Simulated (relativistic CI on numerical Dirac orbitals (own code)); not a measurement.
**Judd-Ofelt analysis for Fm⁵⁺**

Calculated at this level of theory: Dirac-Coulomb-Breit CI, orbitals from a KLI potential per configuration, model QED (radiative potential, 1s self-energy scaled to tabulated hydrogen-like ionisation energies), unscaled Slater integrals (own radial code, finite nucleus).

Configuration 5f9 alone, in intermediate coupling. Take Ω₂ = 4.57, Ω₄ = 3.5, Ω₆ = 5.15 (10⁻²⁰ cm²) and refractive index n = 1.53 as given. A_ED = 64π⁴e²ν³ n(n² + 2)²/[27h(2J + 1)] Σ Ω_λ |U^λ|², in Gaussian units with ν in cm⁻¹, and A_MD is n³ times the free-ion magnetic-dipole rate; a dash marks a rate that is forbidden or under 2 % of the level's free-ion decay.

Emitting level 4K°_17/2 at 27931 cm⁻¹ (radiative decay alone: multiphonon quenching in a host is left out, and the level can lie too high or too low):

```csv
To,ν (cm⁻¹),U² squared,U⁴ squared,U⁶ squared,Free-ion A(M1) (s⁻¹)
6H°_15/2,27931,0.0734,0.0345,0.4791,13.2
4F°_9/2,17623,0.0000,0.3053,0.0602,-
6F°_11/2,17589,0.0000,0.0012,0.0926,-
6H°_13/2,17217,0.0115,0.0251,0.0002,-
6H°_11/2,11771,0.0000,0.0619,0.0210,-
6H°_9/2,9844,0.0000,0.0402,0.0032,-
4D°_3/2,9534,0.0000,0.0000,0.0000,-
6F°_7/2,8707,0.0000,0.0000,0.0135,-
6H°_7/2,7447,0.0000,0.0000,0.0279,-
2K°_15/2,6418,0.2195,0.0387,0.5733,3.25
6H°_5/2,5961,0.0000,0.0000,0.0300,-
6F°_5/2,4577,0.0000,0.0000,0.0039,-
6F°_1/2,3825,0.0000,0.0000,0.0000,-
```

Q: Give the rates, branching ratios and the radiative lifetime.

A: The rates are:

```csv
To,λ (nm),A_ED (s⁻¹),A_MD (s⁻¹),β (%)
6H°_15/2,358,8200,47.2,83.3
4F°_9/2,567,972,0,9.8
6F°_11/2,569,337,0,3.4
6H°_13/2,581,92.8,0,0.9
6H°_11/2,850,68.2,0,0.7
6H°_9/2,1016,19.3,0,0.2
4D°_3/2,1049,0,0,0.0
6F°_7/2,1149,5.92,0,0.1
6H°_7/2,1343,7.65,0,0.1
2K°_15/2,1558,139,11.7,1.5
6H°_5/2,1677,4.22,0,0.0
6F°_5/2,2185,0.247,0,0.0
6F°_1/2,2614,0,0,0.0
```

τ_rad = 1.01e-04 s. Computed level positions enter as ν³, so measured ones would change the rates. For the strongest line (358 nm) and an assumed effective width Δλ = 3.8 nm (300 cm⁻¹), the Füchtbauer-Ladenburg formula σ = λ⁴A/(8πcn²Δλ) gives a peak emission cross-section of 2 × 10⁻²⁰ cm².

Run time: the calculation behind this took 0.2 s (wall time) on one thread (processor not recorded).
